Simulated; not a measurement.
S4+, 12 electrons, occupied as [He] 2p6 3s2 4f2 (not the ground configuration). Calculated with a radial shooting solver on a logarithmic mesh with Libxc functionals: scalar-relativistic Kohn-Sham, B86b exchange with PBE correlation, spin-polarised, spherical densities, point nucleus; open shells are filled with parallel spins first.

Normalised radial functions P(r) = r R(r), r in bohr:

r	3s up	3s down
0.005934	0.0820	0.0828
0.007665	0.1027	0.1038
0.009822	0.1268	0.1281
0.01269	0.1558	0.1574
0.01639	0.1886	0.1906
0.02117	0.2239	0.2262
0.02735	0.2586	0.2612
0.03533	0.2876	0.2906
0.04563	0.3031	0.3063
0.05895	0.2942	0.2972
0.07554	0.2500	0.2526
0.09758	0.1559	0.1575
0.126	0.0076	0.0076
0.1628	-0.1844	-0.1864
0.2103	-0.3838	-0.3879
0.2717	-0.5251	-0.5304
0.3509	-0.5250	-0.5300
0.4533	-0.3197	-0.3221
0.5809	0.0672	0.0693
0.7504	0.5468	0.5538
0.9694	0.9125	0.9211
1.252	0.9911	0.9938
1.617	0.7629	0.7572
2.089	0.4134	0.4054
2.699	0.1513	0.1453
3.486	0.0339	0.0313
4.468	0.0044	0.0039
5.771	0.0002	0.0002
7.455	0.0000	0.0000
9.63	0.0000	0.0000

3s up: eigenvalue -89.367 eV, 2 radial nodes at r = 0.127, 0.560 bohr, <r> = 1.29 bohr, 90 % of the charge inside 1.88 bohr. 3s down: eigenvalue -88.550 eV, 2 radial nodes at r = 0.127, 0.559 bohr, <r> = 1.28 bohr, 90 % of the charge inside 1.87 bohr.

The run behind this took 0.12 s on one thread of Arm Neoverse N1. The host was shared with other jobs, which can slow a run.
